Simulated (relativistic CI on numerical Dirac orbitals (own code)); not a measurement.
# Bh³⁺ (6d4) in a crystal field

Calculated by Dirac-Coulomb-Breit CI, KLI orbitals optimised for each configuration, QED by a radiative potential, valence Slater integrals scaled by 0.75, one configuration in a parametric crystal field (own radial code).

Field parameters in Wybourne normalisation: D3d B²₀ = −7Dσ, B⁴₀ = −14Dq − 21Dτ, B⁴₃ = −14√(10/7) Dq. The field is a parameter set, without covalency.

S is read from ⟨S²⟩ = S(S + 1).

Levels (cm⁻¹, degeneracy): 0 (1), 6397 (1), 6633 (2), 9553 (2), 9628 (1), 9905 (2), 18926 (1), 19128 (2), 19495 (2), 29127 (1), 31872 (1), 31892 (1).

Problem. Which field gives this pattern?
A. D3d, 10Dq = 35950, Dσ = -20, Dτ = -80 cm⁻¹
B. D3d, 10Dq = 25850, Dσ = -230, Dτ = 300 cm⁻¹
C. D3d, 10Dq = 36400, Dσ = 780, Dτ = 110 cm⁻¹
D. D3d, 10Dq = 25200, Dσ = 530, Dτ = -320 cm⁻¹

Solution. A. D3d, 10Dq = 35950, Dσ = -20, Dτ = -80 cm⁻¹, ground level with S = 1.00.
